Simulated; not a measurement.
One group Y is varied and pulled off as a radical: adamantane-like cage (HSi)3(YSi)O6. Gas-phase values, no solvent. Each species was relaxed from one start; no search for lower structures was made at this level. Strings in code marks are SMILES.

The HOMO–LUMO gap from two functionals at the same geometries (B3LYP-D3(BJ)/def2-SVP), both: PBE-D3(BJ)/def2-SVP and CAM-B3LYP-D3(BJ)/def2-SVP.

```csv
species,PBE-D3(BJ)/def2-SVP (eV)
Y = methyl (adamantane-like cage (HSi)3(methylSi)O6),7.49
Y = isopropyl,7.36
Y = tert-butyl (adamantane-like cage (HSi)3(tert-butylSi)O6),7.16
Y = vinyl,5.42
Y = allyl (adamantane-like cage (HSi)3(allylSi)O6),5.37
Y = benzyl,4.83
Y = phenyl (adamantane-like cage (HSi)3(phenylSi)O6),4.75
"Y = 2,2,2-trifluoroethyl (adamantane-like cage (HSi)3(2,2,2-trifluoroethylSi)O6)",7.42
Y = cyclopentyl,7.44
Y = but-3-enyl,5.62
```

Question: What does CAM-B3LYP-D3(BJ)/def2-SVP give for each?

Answer: 
- Y = methyl (adamantane-like cage (HSi)3(methylSi)O6): 12.82
- Y = isopropyl: 12.17
- Y = tert-butyl (adamantane-like cage (HSi)3(tert-butylSi)O6): 11.95
- Y = vinyl: 10.22
- Y = allyl (adamantane-like cage (HSi)3(allylSi)O6): 10.08
- Y = benzyl: 9.04
- Y = phenyl (adamantane-like cage (HSi)3(phenylSi)O6): 8.95
- Y = 2,2,2-trifluoroethyl (adamantane-like cage (HSi)3(2,2,2-trifluoroethylSi)O6): 12.75
- Y = cyclopentyl: 12.34
- Y = but-3-enyl: 10.38
Over these rows, drawn at random from the members with no instability flagged (it was tested for open shells, ions and some series alone), PBE minus CAM-B3LYP-D3(BJ): mean -4.79 eV, from -5.33 eV to -4.20 eV.
